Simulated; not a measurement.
Pa4+, 87 electrons, occupied as [Rn] 5f1. Calculated with a radial shooting solver on a logarithmic mesh with Libxc functionals: scalar-relativistic Kohn-Sham, r2SCAN, spin-polarised, spherical densities, finite nucleus; open shells are filled with parallel spins first (spin-orbit coupling, left out, can overturn this in heavy ions); meta-GGA in the generalised Kohn-Sham scheme; Fermi nuclear charge, rms radius 5.6995 fm.

Unscreened Slater integrals over Kohn-Sham orbitals (eV). They are taken over the spin-up orbitals. Empty in this configuration: 6d.

F0(5f,5f): 17.896
F2(5f,5f): 8.9626
F4(5f,5f): 5.8417
F6(5f,5f): 4.2804
F0(5f,6p): 15.234
F2(5f,6p): 7.1700
G2(5f,6p): 5.0850
G4(5f,6p): 3.7423
F0(5f,6s): 16.989
G3(5f,6s): 5.7399
F0(5f,5d): 21.113
F2(5f,5d): 9.8251
F4(5f,5d): 6.2508
G1(5f,5d): 11.445
G3(5f,5d): 7.0446
G5(5f,5d): 5.0155
F0(5f,6d): 12.339
F2(5f,6d): 4.7846
F4(5f,6d): 2.7283
G1(5f,6d): 2.9259
G3(5f,6d): 2.2767
G5(5f,6d): 1.7442
F0(6p,6p): 13.881
F2(6p,6p): 7.6580
F0(6p,6s): 14.948
G1(6p,6s): 9.5236
F0(6p,5d): 16.784
F2(6p,5d): 5.7901
G1(6p,5d): 1.7725
G3(6p,5d): 1.6927
F0(6p,6d): 11.695
F2(6p,6d): 5.8897
G1(6p,6d): 6.5413
G3(6p,6d): 4.1762
F0(6s,6s): 16.459
F0(6s,5d): 19.313
G2(6s,5d): 3.3967
F0(6s,6d): 12.212
G2(6s,6d): 3.5120
F0(5d,5d): 27.075
F2(5d,5d): 14.368
F4(5d,5d): 9.7803
F0(5d,6d): 13.135
F2(5d,6d): 3.3609
F4(5d,6d): 1.5333
G0(5d,6d): 0.66371
G2(5d,6d): 0.87548
G4(5d,6d): 0.75318
F0(6d,6d): 10.429
F2(6d,6d): 5.6756
F4(6d,6d): 3.8677

Derived for the open shells (J is the average intra-shell exchange parameter used in DFT+U). 5f: F4/F2 = 0.652, F6/F2 = 0.478, J = (286 F2 + 195 F4 + 250 F6)/6435 = 0.7417 eV.

The run behind this took 0.39 s of wall time on one thread (processor not recorded).
